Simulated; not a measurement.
No4+, 98 electrons, occupied as [Rn] 5f12. Method: scalar-relativistic Kohn-Sham, exchange-only B88, spin-polarised, spherical densities, finite nucleus; open shells are filled with parallel spins first (spin-orbit coupling, left out, can overturn this in heavy ions); Fermi nuclear charge, rms radius 5.9 fm (estimated from 0.836 A^(1/3) + 0.57 fm); computed with a radial shooting solver on a logarithmic mesh with Libxc functionals.

Local quantities along the radius. ELF = 1/(1 + alpha^2) is the electron localisation function; alpha = (tau - tau_W)/tau_unif compares the Pauli kinetic energy density with that of the uniform gas (summed over spins); -r V(r) is the screened charge that the Kohn-Sham potential of spin up presents (atomic units); 4 pi r^2 rho is in e/bohr; r v_xc is r times the local exchange-correlation potential of spin up (hartree bohr). tau is taken from the large components.

r (bohr)    ELF    alpha  -r V(r)  4 pi r^2 rho   r v_xc
0.00107   1.000  0.02027    101.2         41.91  -0.1964
0.00145   0.999  0.02532    100.9         58.30  -0.2282
0.001981  0.999  0.03357    100.5         79.29  -0.2679
0.002684  0.998  0.04725    99.95         102.8  -0.3129
0.003667  0.995  0.07334    99.20         127.0  -0.3636
0.00501   0.984   0.1274    98.22         146.0  -0.4149
0.00679   0.943   0.2469    96.97         153.2  -0.4596
0.009276  0.775   0.5393    95.32         146.7  -0.4944
0.01257   0.459    1.086    93.26         134.4  -0.5189
0.01717   0.339    1.396    90.57         136.1  -0.5592
0.02346   0.536   0.9301    87.24         166.6  -0.6806
0.0318    0.737   0.5979    83.24         202.3  -0.8202
0.04344   0.668   0.7054    78.24         197.9  -0.8900
0.05888   0.377    1.286    72.44         166.5  -0.8948
0.08043   0.486    1.028    65.62         181.0   -1.040
0.1099    0.700   0.6550    57.98         201.3   -1.227
0.1489    0.427    1.159    49.87         149.4   -1.184
0.2035    0.450    1.105    41.28         139.2   -1.289
0.2757    0.712   0.6365    33.10         146.3   -1.496
0.3767    0.401    1.222    25.45         79.04   -1.296
0.5146    0.454    1.096    18.85         55.45   -1.298
0.6974    0.622   0.7788    13.38         48.95   -1.422
0.9528    0.460    1.083    9.164         28.56   -1.305
1.291     0.519   0.9626    6.631         15.60   -1.186
1.764     0.482    1.037    5.258         5.900  -0.9310
2.41      0.154    2.345    4.612         1.053  -0.5760
3.266     0.007    11.79    4.331       0.07313  -0.3297
4.462     0.000    175.7    4.181      0.001238  -0.1814

On this mesh the ELF has minima near r = 0.017, 0.069, 0.17, 0.44, 0.95 bohr, which separate the shells, and maxima near 0.037 (0.74), 0.11 (0.70), 0.28 (0.71), 0.70 (0.62), 1.5 (0.54).

The calculation behind this took 0.48 s (wall time) on one thread (processor not recorded).
